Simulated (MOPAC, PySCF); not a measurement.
C9H9N, SMILES `Cn1ccc2ccccc21`, neutral singlet in the gas phase. 

Cartesian coordinates (Å):
```xyz
19

C     -2.5595    -0.5449     0.1630
N     -1.3884     0.2774     0.0491
C     -1.3612     1.6502    -0.0463
C     -0.0681     2.0955    -0.1403
C      0.7700     0.9338    -0.1018
C      2.1564     0.7167    -0.1550
C      2.6384    -0.5825    -0.0895
C      1.7626    -1.6789     0.0286
C      0.3868    -1.4992     0.0838
C     -0.0960    -0.1878     0.0176
H     -3.4523     0.0932     0.1630
H     -2.5499    -1.1268     1.0990
H     -2.6373    -1.2489    -0.6816
H     -2.2930     2.2140    -0.0393
H      0.2480     3.1325    -0.2269
H      2.8437     1.5614    -0.2466
H      3.7152    -0.7626    -0.1300
H      2.1731    -2.6902     0.0778
H     -0.2884    -2.3527     0.1754
```
Charge 0, multiplicity 1.

All levels are single points at this geometry (PBE0-D3(BJ)/def2-SVP); Pople sets use spherical d functions. Orbital energies aren't observables, and empty levels follow the basis.

HF/3-21G in PySCF gives dipole (D) = 2.41.

**Question.** Estimate the dipole (D) from each of these levels: PBE0-D3(BJ)/def2-TZVP in PySCF; ωB97X-D3(BJ)/def2-TZVP in PySCF; B3LYP/3-21G in PySCF; B3LYP/6-311+G** in PySCF; B3LYP/6-31G* in PySCF; M06-2X/6-31G* in PySCF; HF/STO-3G in PySCF; PM6 in MOPAC.

**Answer.** 
```tsv
level	dipole (D)
PBE0-D3(BJ)/def2-TZVP in PySCF	2.42
ωB97X-D3(BJ)/def2-TZVP in PySCF	2.38
B3LYP/3-21G in PySCF	2.52
B3LYP/6-311+G** in PySCF	2.44
B3LYP/6-31G* in PySCF	2.36
M06-2X/6-31G* in PySCF	2.38
HF/STO-3G in PySCF	2.17
PM6 in MOPAC	2.89
```
